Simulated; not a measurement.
Isolated molecules relaxed with PBE0-D4/def2-TZVP; ΔE leaves out vibrations. CCSD(T)/CBS is the MP2 limit (def2-TZVPP, def2-QZVPP) plus CCSD(T) − MP2 in def2-TZVPP, frozen cores. This one scheme is used for every species. DFT in def2-TZVPP. Each species was taken in one conformer, which may not be the lowest.

`BC(C)C=O` + `[SiH3]N[SiH3]` → `BN([SiH3])[SiH3]` + `CCC=O`  (ligand exchange at a B–C bond)

CCSD(T)/CBS gives -29.8 kcal/mol.

**Question.** Another level gave -30.3 kcal/mol. Which?
A. r2SCAN-D4/def2-TZVPP
B. CAM-B3LYP/def2-TZVPP
C. BHLYP-D4/def2-TZVPP
D. ωB97X-V/def2-TZVPP

**Answer.** B. CAM-B3LYP -30.3, r2SCAN-D4 -27.0, BHLYP-D4 -32.3, ωB97X-V -28.9 kcal/mol.

Largest T1 diagnostic among the species: 0.014.

From BLYP to BHLYP (50 % exact exchange), in def2-TZVPP and without D4, ΔE moves by −1.3 kcal/mol. Leaving LDA and LC-ωPBE aside and taking each functional with its dispersion term where it has one, the values, not all of them listed here, spread over 6.3 kcal/mol, from BHLYP-D4 to PBE-D4. LDA lies +3.5 kcal/mol from PBE without D4. At CCSD(T), def2-SVP lies −3.2 kcal/mol from the extrapolated value and def2-TZVPP −0.5 kcal/mol.

CCSD(T)/CBS has its own doubt, a few kJ/mol and more with outer-core shells, so smaller differences from it don't rank the levels.

Wall times of runs on species here (10 to 12 atoms): PBE-D4/def2-TZVPP single point (4 runs), 1.1 to 3.8 s each; PBE0-D4/def2-TZVP vibrational analysis (4 runs), 49 s to 3.5 min each. They ran on 2 to 4 threads of various Arm Neoverse processors (where recorded). Some hosts were shared, so the times are rough. The program was a development build.
